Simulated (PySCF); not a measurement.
C₂H₄N (SMILES [CH]=NC), doublet (typed; the unrestricted solution is spin-contaminated), at the geometry optimised at the base level.

PySCF was given this input:
```python
from pyscf import gto, scf
from pyscf.hessian import thermo

mol = gto.Mole()
mol.atom = '''
    C     1.29757951   -0.10132748   -0.18581616
    N     0.09594280   -0.41938202   -0.33546839
    C    -1.03901923    0.26687381    0.29387000
    H     1.79915986    0.67222307    0.37717500
    H    -1.69590573    0.62118737   -0.48719030
    H    -1.58285122   -0.45303423    0.88806891
    H    -0.74336422    1.10201994    0.92190206
'''
mol.basis = '6-31g'
mol.spin = 1
mol.verbose = 3
mol.nucprop = {4: {'mass': 2.0141018}}
mol.build()

mf = scf.UHF(mol)
mf.kernel()
hess = mf.Hessian().kernel()
freq = thermo.harmonic_analysis(mf.mol, hess)
print('frequencies / cm-1', freq['freq_wavenumber'].round(1))
th = thermo.thermo(mf, freq['freq_au'], 298.15, 101325)
print('ZPE / Eh', th['ZPE'][0])
```

Task: What does this run give for the dipole moment, <S^2>, harmonic frequencies (imaginary ones negative), zero-point energy, nuclear repulsion energy, Mulliken (on the basis functions themselves) charges in atom order?

Result: 
| Item | Value |
|---|---|
| dipole moment | 2.58 D |
| <S^2> | 0.985 |
| harmonic frequencies (imaginary ones negative) | 172, 367, 676, 920, 958, 1218, 1253, 1525, 1613, 1644, 1655, 2405, 3177, 3272, 3300 cm⁻¹ |
| zero-point energy | 34.5 kcal/mol |
| nuclear repulsion energy | 65.3148 Eh |
| Mulliken (on the basis functions themselves) charges in atom order | C1 0.06, N2 -0.46, C3 -0.29, H4 0.16, H5 0.19, H6 0.19, H7 0.14 |

These values belong to the state on which the SCF converged, which isn't shown to be the lowest.
